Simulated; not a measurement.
Reactions of C2H6ClFGe (`C[CH](Cl)[GeH2][F]`).

Calculated with an electronic-structure code (gas phase, PBE0-D4/def2-TZVP geometries, no zero-point term in ΔE). CCSD(T)/CBS is the MP2 limit (def2-TZVPP, def2-QZVPP) plus CCSD(T) − MP2 in def2-TZVPP, frozen cores. This one scheme is used for every species. Functionals use def2-TZVPP. Elements past krypton have def2 core potentials. For Ge, I outer-core shells are correlated without core-valence functions, which leaves a few kJ/mol of doubt a bond. Scalar relativity is left out up to krypton. Each species was taken in one conformer, which may not be the lowest.

```csv
reaction,HF/CBS(def2) (kJ/mol),CCSD/CBS(def2) (kJ/mol),B2PLYP (kJ/mol),CCSD(T)/CBS(def2) (kJ/mol)
`C[CH](Cl)[GeH2][F]` + acetaldehyde → `C[C](=O)[GeH2][F]` + `CCCl`,3,8,2,8
`C[CH](Cl)[GeH2][F]` + `N=C[SiH3]` → `[F][GeH2]/[N]=C/[SiH3]` + `CCCl`,-44,-27,-34,-26
`C[CH](Cl)[GeH2][F]` + H₂O → `CC(O)Cl` + `[F][GeH3]`,28,57,42,58
`C[CH](Cl)[GeH2][F]` + CH₄ → `[CH3][GeH2][F]` + `CCCl`,-19,-5,-7,-3
`C[CH](Cl)[GeH2][F]` + HI → `[F][GeH2][I]` + `CCCl`,-119,-96,-102,-94
`C[CH](Cl)[GeH2][F]` + H₂S → `[F][GeH2][SH]` + `CCCl`,-82,-63,-71,-62
`C[CH](Cl)[GeH2][F]` + `C[Si]S` → `C[Si]SC` + `[F][GeH2][CH2]Cl`,21,25,21,24
`C[CH](Cl)[GeH2][F]` + `N=C(O)Cl` → `COC(=N)Cl` + `[F][GeH2][CH2]Cl`,62,76,72,77
```

Largest T1 diagnostic: 0.014, for `CC=O`.

Wall times of runs on species here (2 to 11 atoms): PBE0-D4/def2-TZVPP single point (20 runs), 0.2 to 6.5 s each; PBE0-D4/def2-TZVP vibrational analysis (16 runs), 0.8 s to 3.3 min each. They ran on 2 to 4 threads of various AMD EPYC and Arm Neoverse processors (where recorded). Some hosts were shared with other jobs. The program was a development build.
